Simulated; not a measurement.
Al(NMe3)H3 (C₃H₁₂AlN), relaxed as a singlet with RKS PBE-D4/def2-SVP, starting from the GFN2-xTB geometry. Force threshold 0.02 eV/Å.

Another isomer (singlet) lies 1.78 eV lower at PBE0-D4/def2-TZVP; other spin states weren't run for this one.

Start:

```xyz
17

Al   -0.531   -1.818   -0.109
C     1.242    0.217    0.823
C     0.304    0.621   -1.338
C    -1.039    0.897    0.619
N     0.041    0.143    0.009
H     1.599    1.247    0.931
H     2.020   -0.391    0.361
H     1.028   -0.200    1.806
H     1.076   -0.003   -1.788
H    -0.604    0.517   -1.932
H     0.628    1.667   -1.344
H    -1.939    0.775    0.018
H    -1.238    0.491    1.611
H    -0.797    1.962    0.703
H    -0.773   -2.083    1.423
H     0.777   -2.404   -0.759
H    -1.793   -1.636   -1.033
```

| step | energy (eV) | largest force component (eV/Å) | SCF passes |
| --- | --- | --- | --- |
| 1 | -11377.6261 | 0.600 | 17 |
| 2 | -11377.7562 | 0.231 | 20 |
| 3 | -11377.7696 | 0.063 | 20 |
| 4 | -11377.7702 | 0.017 | 21 |

Force components are those of the run's own axes.

End:

```xyz
17

Al   -0.546   -1.865   -0.112
C     1.266    0.227    0.837
C     0.312    0.638   -1.360
C    -1.055    0.919    0.630
N     0.042    0.145    0.009
H     1.612    1.281    0.930
H     2.064   -0.382    0.372
H     1.055   -0.180    1.844
H     1.108    0.023   -1.821
H    -0.605    0.541   -1.972
H     0.632    1.704   -1.343
H    -1.970    0.814    0.016
H    -1.261    0.516    1.640
H    -0.786    1.996    0.710
H    -0.799   -2.169    1.458
H     0.783   -2.498   -0.784
H    -1.852   -1.710   -1.056
```

By distances, no bond broke or formed. The bond that changes most is Al1–N5, from 2.05 to 2.10 Å (atoms count from 1).

No frequencies were taken in this run, so the end may be a saddle point.

Hardware: 4 threads of Arm Neoverse N1 on a shared host. Wall time 8.5 s.
